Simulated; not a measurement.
Relaxation of H6OSi3 (drawn as O[Si](=[SiH2])[SiH3]). Method: PBE0/def2-TZVP, restricted as run.

Input:
```yaml
crystal:
  periodic: [false, false, false]
  atoms:
    - { symbol: Si, position_ang: [1.6244, -0.8825, 0.3247] }
    - { symbol: Si, position_ang: [-1.9497, -0.209, -0.2739] }
    - { symbol: O, position_ang: [0.218, 2.2276, -0.1519] }
    - { symbol: Si, position_ang: [-0.0795, 0.5231, 0.0009] }
    - { symbol: H, position_ang: [2.1826, -1.2805, -0.9761] }
    - { symbol: H, position_ang: [1.1422, -2.0748, 1.0374] }
    - { symbol: H, position_ang: [2.6633, -0.2164, 1.124] }
    - { symbol: H, position_ang: [-2.1871, -1.6583, -0.2013] }
    - { symbol: H, position_ang: [-3.0652, 0.7095, -0.5454] }
    - { symbol: H, position_ang: [-0.5489, 2.8612, -0.3385] }
basis:
  gaussian: { orbitals: def2-TZVP }
hamiltonian:
  xc: pbe0
magnetization:
  spin_polarized: false
relax:
  f_tol: 0.004
  max_steps: 150
  escape_saddle: false
```

Output:

```
[...]
integrals: 0.10 GiB planned
1219 factors; their error is unknown
mean field: 0.86 GiB planned
mean field -25766.43355593 eV, -946.8989680646 hartree, gradient 1.5e-5 eV, S^2 0.000000; 0 other end points of the search recorded, 0 dependent functions left out
the calculation of the forces begins
reference -25766.43359224 eV, -946.8989693988 hartree; 28, 28 occupied and 150, 150 virtual orbitals, 1219 factors
relax step   7: F+E_penalty+E_count = -25766.43355593 eV  Δ(F+E_penalty+E_count) = -2.024e-2 eV  max|allowed force component| = 4.017e-1 eV/Å  Δτ_max = 0.1043 Å  (32 SCF iters, accepted)
these checks for a lower state are left out or cut short: starts, cluster_reference, orbital_swaps, neighbouring_geometries, increment
integrals: 0.10 GiB planned
1219 factors; their error is unknown
mean field: 0.86 GiB planned
mean field evaluation 64: about -25766.4450 eV, gradient 8.6e-6 eV
mean field -25766.44503008 eV, -946.8993897319 hartree, gradient 8.6e-6 eV, S^2 0.000000; 0 other end points of the search recorded, 0 dependent functions left out
the calculation of the forces begins
reference -25766.44506626 eV, -946.8993910613 hartree; 28, 28 occupied and 150, 150 virtual orbitals, 1219 factors
relax step   8: F+E_penalty+E_count = -25766.44503008 eV  Δ(F+E_penalty+E_count) = -1.147e-2 eV  max|allowed force component| = 4.396e-1 eV/Å  Δτ_max = 0.1458 Å  (33 SCF iters, accepted)
these checks for a lower state are left out or cut short: starts, cluster_reference, orbital_swaps, neighbouring_geometries, increment
integrals: 0.10 GiB planned
1219 factors; their error is unknown
mean field: 0.86 GiB planned
mean field -25766.45159192 eV, -946.8996308750 hartree, gradient 1.0e-5 eV, S^2 0.000000; 0 other end points of the search recorded, 0 dependent functions left out
the calculation of the forces begins
reference -25766.45162813 eV, -946.8996322056 hartree; 28, 28 occupied and 150, 150 virtual orbitals, 1219 factors
relax step   9: F+E_penalty+E_count = -25766.45159192 eV  Δ(F+E_penalty+E_count) = -6.562e-3 eV  max|allowed force component| = 3.506e-1 eV/Å  Δτ_max = 0.0488 Å  (32 SCF iters, accepted)
these checks for a lower state are left out or cut short: starts, cluster_reference, orbital_swaps, neighbouring_geometries, increment
integrals: 0.10 GiB planned
1219 factors; their error is unknown
mean field: 0.86 GiB planned
mean field -25766.45977010 eV, -946.8999314173 hartree, gradient 1.6e-5 eV, S^2 0.000000; 0 other end points of the search recorded, 0 dependent functions left out
the calculation of the forces begins
reference -25766.45980620 eV, -946.8999327442 hartree; 28, 28 occupied and 150, 150 virtual orbitals, 1219 factors
relax step  10: F+E_penalty+E_count = -25766.45977010 eV  Δ(F+E_penalty+E_count) = -8.178e-3 eV  max|allowed force component| = 1.432e-1 eV/Å  Δτ_max = 0.0572 Å  (33 SCF iters, accepted)
these checks for a lower state are left out or cut short: starts, cluster_reference, orbital_swaps, neighbouring_geometries, increment
integrals: 0.10 GiB planned
1219 factors; their error is unknown
mean field: 0.86 GiB planned
mean field -25766.46195995 eV, -946.9000118928 hartree, gradient 1.1e-5 eV, S^2 0.000000; 0 other end points of the search recorded, 0 dependent functions left out
the calculation of the forces begins
reference -25766.46199602 eV, -946.9000132187 hartree; 28, 28 occupied and 150, 150 virtual orbitals, 1219 factors
relax step  11: F+E_penalty+E_count = -25766.46195995 eV  Δ(F+E_penalty+E_count) = -2.190e-3 eV  max|allowed force component| = 7.418e-2 eV/Å  Δτ_max = 0.0260 Å  (33 SCF iters, accepted)
these checks for a lower state are left out or cut short: starts, cluster_reference, orbital_swaps, neighbouring_geometries, increment
integrals: 0.10 GiB planned
1219 factors; their error is unknown
mean field: 0.86 GiB planned
mean field -25766.46260311 eV, -946.9000355285 hartree, gradient 9.9e-6 eV, S^2 0.000000; 0 other end points of the search recorded, 0 dependent functions left out
the calculation of the forces begins
reference -25766.46263918 eV, -946.9000368542 hartree; 28, 28 occupied and 150, 150 virtual orbitals, 1219 factors
relax step  12: F+E_penalty+E_count = -25766.46260311 eV  Δ(F+E_penalty+E_count) = -6.432e-4 eV  max|allowed force component| = 3.849e-2 eV/Å  Δτ_max = 0.0124 Å  (34 SCF iters, accepted)
these checks for a lower state are left out or cut short: starts, cluster_reference, orbital_swaps, neighbouring_geometries, increment
integrals: 0.10 GiB planned
1219 factors; their error is unknown
mean field: 0.86 GiB planned
mean field evaluation 96: about -25766.4626 eV, gradient 2.1e-1 eV
mean field -25766.46265932 eV, -946.9000375942 hartree, gradient 9.8e-6 eV, S^2 0.000000; 0 other end points of the search recorded, 0 dependent functions left out
the calculation of the forces begins
reference -25766.46269539 eV, -946.9000389197 hartree; 28, 28 occupied and 150, 150 virtual orbitals, 1219 factors
relax step  13: F+E_penalty+E_count = -25766.46265932 eV  Δ(F+E_penalty+E_count) = -5.621e-5 eV  max|allowed force component| = 2.031e-2 eV/Å  Δτ_max = 0.0051 Å  (34 SCF iters, accepted)
these checks for a lower state are left out or cut short: starts, cluster_reference, orbital_swaps, neighbouring_geometries, increment
integrals: 0.10 GiB planned
1219 factors; their error is unknown
mean field: 0.86 GiB planned
mean field -25766.46266719 eV, -946.9000378834 hartree, gradient 6.2e-5 eV, S^2 0.000000; 0 other end points of the search recorded, 0 dependent functions left out
the calculation of the forces begins
reference -25766.46270325 eV, -946.9000392089 hartree; 28, 28 occupied and 150, 150 virtual orbitals, 1219 factors
relax step  14: F+E_penalty+E_count = -25766.46266719 eV  Δ(F+E_penalty+E_count) = -7.869e-6 eV  max|allowed force component| = 1.027e-2 eV/Å  Δτ_max = 0.0011 Å  (22 SCF iters, accepted)
these checks for a lower state are left out or cut short: starts, cluster_reference, orbital_swaps, neighbouring_geometries, increment
integrals: 0.10 GiB planned
1219 factors; their error is unknown
mean field: 0.86 GiB planned
mean field -25766.46266997 eV, -946.9000379857 hartree, gradient 5.0e-5 eV, S^2 0.000000; 0 other end points of the search recorded, 0 dependent functions left out
the calculation of the forces begins
reference -25766.46270604 eV, -946.9000393111 hartree; 28, 28 occupied and 150, 150 virtual orbitals, 1219 factors
relax step  15: F+E_penalty+E_count = -25766.46266997 eV  Δ(F+E_penalty+E_count) = -2.783e-6 eV  max|allowed force component| = 4.132e-3 eV/Å  Δτ_max = 0.0007 Å  (21 SCF iters, accepted)
these checks for a lower state are left out or cut short: starts, cluster_reference, orbital_swaps, neighbouring_geometries, increment
integrals: 0.10 GiB planned
1219 factors; their error is unknown
mean field: 0.86 GiB planned
mean field -25766.46267050 eV, -946.9000380051 hartree, gradient 5.8e-5 eV, S^2 0.000000; 0 other end points of the search recorded, 0 dependent functions left out
the calculation of the forces begins
reference -25766.46270656 eV, -946.9000393305 hartree; 28, 28 occupied and 150, 150 virtual orbitals, 1219 factors
relax step  16: F+E_penalty+E_count = -25766.46267050 eV  Δ(F+E_penalty+E_count) = -5.269e-7 eV  max|allowed force component| = 7.243e-4 eV/Å  Δτ_max = 0.0004 Å  (21 SCF iters, accepted)
integrals: 0.10 GiB planned
1219 factors; their error is unknown
mean field: 0.86 GiB planned
mean field evaluation 128: about -25766.4627 eV, gradient 1.7e-4 eV
mean field -25766.46267050 eV, -946.9000380051 hartree, gradient 5.8e-5 eV, S^2 0.000000; 1 other end points of the search recorded, 0 dependent functions left out
the calculation of the forces begins
reference -25766.46270656 eV, -946.9000393305 hartree; 28, 28 occupied and 150, 150 virtual orbitals, 1219 factors
Total energy: -25766.46270656 eV, -946.9000393305 hartree
Atom 0 at     1.686001    -0.831580     0.308681 Å, force    -0.000160    -0.000128     0.000298 eV/Å
Atom 1 at    -2.108441    -0.286794    -0.509856 Å, force    -0.000245     0.000243    -0.000074 eV/Å
Atom 2 at     0.351280     2.063351    -0.340137 Å, force     0.000007    -0.000663     0.000239 eV/Å
Atom 3 at    -0.175144     0.557087     0.072734 Å, force     0.000350     0.000286    -0.000280 eV/Å
Atom 4 at     2.538231    -0.817945    -0.909310 Å, force     0.000110     0.000002    -0.000114 eV/Å
Atom 5 at     1.180626    -2.205638     0.560504 Å, force     0.000104    -0.000244     0.000058 eV/Å
Atom 6 at     2.500815    -0.384999     1.469647 Å, force    -0.000033     0.000103    -0.000111 eV/Å
Atom 7 at    -2.387597    -1.483495     0.330943 Å, force    -0.000049    -0.000304     0.000079 eV/Å
Atom 8 at    -3.267444     0.650629    -0.514354 Å, force     0.000205    -0.000019     0.000038 eV/Å
Atom 9 at    -0.318227     2.739284    -0.468953 Å, force    -0.000288     0.000724    -0.000132 eV/Å
Dipole moment:     0.000532     0.225230     0.031523 e Å
```

Vibrations at the relaxed geometry, end of the output:

```
Atom 1 at    -2.108441    -0.286794    -0.509856 Å, force    -0.000264     0.000265    -0.000147 eV/Å
Atom 2 at     0.351280     2.063351    -0.340137 Å, force     0.000015    -0.000660     0.000204 eV/Å
Atom 3 at    -0.175144     0.557087     0.072734 Å, force     0.000374     0.000206    -0.000221 eV/Å
Atom 4 at     2.538231    -0.817945    -0.909310 Å, force     0.000177    -0.000024    -0.000082 eV/Å
Atom 5 at     1.180626    -2.205638     0.560504 Å, force     0.000079    -0.000254     0.000007 eV/Å
Atom 6 at     2.500815    -0.384999     1.469647 Å, force    -0.000060     0.000104    -0.000099 eV/Å
Atom 7 at    -2.387597    -1.483495     0.330944 Å, force    -0.000025    -0.000312     0.000093 eV/Å
Atom 8 at    -3.267444     0.650629    -0.514354 Å, force     0.000157    -0.000022     0.000112 eV/Å
Atom 9 at    -0.318227     2.739284    -0.468953 Å, force    -0.000265     0.000738    -0.000160 eV/Å
Dipole moment:     0.000531     0.225225     0.031520 e Å
Vibrations: 89.12 104.56 157.80 176.10 300.46 304.98 351.78 393.33 457.62 505.52 543.03 581.71 839.63 858.00 902.04 920.88 926.07 940.44 2194.09 2218.91 2221.94 2228.81 2239.12 3894.55 cm⁻¹, zero-point energy 1.509539 eV
```

Outcome: the intended bonds are there; minimum. Another start of this set ends 21.8 kcal/mol lower at this level ([SiH3][Si@H]1O[SiH2]1; C1). Bonds are judged by distance (1.2 times the sum of covalent radii, 1.32 for bridging hydrogen, 1.5 where pieces are held stiffly; atoms across a flat four-ring of two O, N, S or halogen bridges, and doubly bridged s-block atoms, are not joined).
